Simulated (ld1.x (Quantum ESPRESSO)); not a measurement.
**Transferability test, TM potential for Md**

Md (Z = 101), norm-conserving Troullier–Martins (Kleinman–Bylander form), made with ld1.x (Quantum ESPRESSO) 7.5 (PBE, scalar-relativistic). Core [Rn], reference 5f13 6d0 7s2 7p0. Waves: 7s (bound): rc 3.25 bohr; 7p (bound, empty): rc 4.20 bohr; 6d (bound, empty): rc 2.90 bohr; 5f (bound): rc 1.25 bohr. Local part: all-electron potential smoothed inside 4.10 bohr (lloc = -1). Core correction: Bessel-smoothed model core inside 0.70 bohr.

Energies are relative to the spin-unpolarised reference configuration 5f13 6d0 7s2 7p0; without spin polarisation the order of configurations can differ from experiment. Not all tests gave a result: 1 of 7 tests not solved or not reliable. The frozen-core shift is the all-electron ΔE with the core orbitals held at their reference shape minus the fully relaxed ΔE.

```csv
valence configuration,charge,ΔE all-electron (eV),error AE − PS (meV),frozen-core shift (meV)
5f13 6d0 7s1 7p0,+1,6.809,-19,+15
5f13 6d0 7s0 7p0,+2,19.594,-101,n/a
5f12 6d0 7s0 7p0,+3,47.549,-1840,n/a
5f13 6d1 7s0 7p0,+1,10.427,-33,n/a
5f13 6d1 7s1 7p0,0,3.702,-8.8,+5.4
5f14 6d0 7s0 7p0,+1,6.128,-1080,+321
```

Levels in the configuration 5f14 6d0 7s0 7p0:

```tsv
level	all-electron (eV)	pseudo (eV)
5f	-6.969	-5.309
```

These tests converged, but a pseudo level misses the all-electron one widely, so the file describes the atom poorly there or has found another state: 5f12 6d0 7s0 7p0: 5f by 3.4 eV (a node warning on the way); 5f14 6d0 7s0 7p0: 5f by 1.7 eV.

The calculation behind this needed 3.6 s (wall time) on one thread (processor not recorded).
